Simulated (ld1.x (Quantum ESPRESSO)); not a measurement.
# Sr: excitation energies, all-electron against PAW

Sr (Z = 38), PAW, made with ld1.x (Quantum ESPRESSO) 7.5 (PBEsol, scalar-relativistic). Core [Ar] 3d10, reference 4s2 4p6 4d0 5s2 5p0. Waves: 4s (bound): rcut 1.95, rcutus 2.40 bohr; 5s (bound): rcut 1.95, rcutus 2.40 bohr; 4p (bound): rcut 2.50, rcutus 2.80 bohr; 5p (bound, empty): rcut 2.50, rcutus 2.80 bohr; 4d (bound, empty): rcut 2.70, rcutus 3.15 bohr; 4d channel at 2.6 Ry: rcut 2.70, rcutus 3.15 bohr. Local part: all-electron potential smoothed inside 2.60 bohr (lloc = -2). Core correction: a·sin(br)/r model core inside 1.60 bohr. Augmentation charge: BESSEL, radius 1.60 bohr.

Energies are relative to the spin-unpolarised reference configuration 4s2 4p6 4d0 5s2 5p0; without spin polarisation the order of configurations can differ from experiment. Not all tests gave a result: test run stopped at test 7 of 7 (negative rho). The frozen-core shift is the all-electron ΔE with the core orbitals held at their reference shape minus the fully relaxed ΔE.

| valence configuration | charge | ΔE all-electron (eV) | error AE − PS (meV) | frozen-core shift (meV) |
| --- | --- | --- | --- | --- |
| 4s2 4p6 4d0 5s1 5p0 | +1 | 5.896 | +0.1 | +0.2 |
| 4s2 4p6 4d0 5s0 5p0 | +2 | 16.791 | -0.2 | +0.9 |
| 4s2 4p6 4d0 5s1.5 5p0 | +0.5 | 2.346 | -0.1 | +0.1 |
| 4s2 4p6 4d1 5s0 5p0 | +1 | 7.630 | -2.8 | +2.5 |
| 4s2 4p6 4d0 5s0 5p2 | 0 | 4.722 | +9.4 | -0.1 |
| 4s2 4p6 4d1 5s1 5p0 | 0 | 2.332 | -1.9 | +1.7 |

Levels in the configuration 4s2 4p6 4d1 5s1 5p0:

| level | all-electron (eV) | pseudo (eV) |
| --- | --- | --- |
| 4s | -39.888 | -39.889 |
| 4p | -21.907 | -21.907 |
| 4d | -0.905 | -0.903 |
| 5s | -3.294 | -3.293 |

A variational frozen-core shift is positive and of second order in the change. This column holds negative values, so the frozen-core run of ld1.x carries numerical noise or an error of first order here, and the column gives no more than the rough size of the effect.

Timing: the calculation behind this took 4.8 s (wall time) on one thread (processor not recorded).
